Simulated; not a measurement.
The numbers below are computed, except where a source is named.
Orbital eigenvalues (eV) of the astatine ion At3+, [Hg] 6p2, at several levels of relativity; Dirac values are averaged over j with weights 2j + 1. Spin-unpolarised spherical Kohn-Sham, LDA (Slater exchange, Perdew-Wang correlation), point nucleus unless stated (finite: rms radius 5.5391 fm), a radial shooting solver on a logarithmic mesh with Libxc functionals. A level marked "c x" has the speed of light scaled by that factor and shares open shells by 2j + 1; other Dirac levels either fill j = l - 1/2 first or share by 2j + 1.

shell,non-rel.,"scalar-rel., finite nucleus","Dirac, low j first","Dirac, c x 2","change of magnitude, last against first (%)"
3s,-3541.1,-4268.0,-4256.9,-3689.4,+4.19
3p,-3295.1,-3534.7,-3566.4,-3354.5,+1.80
3d,-2834.3,-2817.9,-2808.1,-2829.7,-0.16
4s,-840.98,-1027.7,-1024.1,-878.63,+4.48
4p,-731.28,-787.33,-794.85,-745.18,+1.90
4d,-527.65,-519.08,-516.29,-525.53,-0.40
4f,-249.23,-225.39,-223.32,-243.33,-2.37
5s,-177.97,-216.90,-215.24,-185.72,+4.35
5p,-139.12,-147.21,-148.00,-141.20,+1.50
5d,-74.080,-69.791,-68.533,-73.047,-1.39
6s,-41.890,-47.678,-46.841,-43.031,+2.72
6p,-32.140,-32.670,-32.330,-32.297,+0.49

Cost: 4 timed runs behind this took 0.12 to 0.17 s of wall time each, on one thread (processor not recorded).
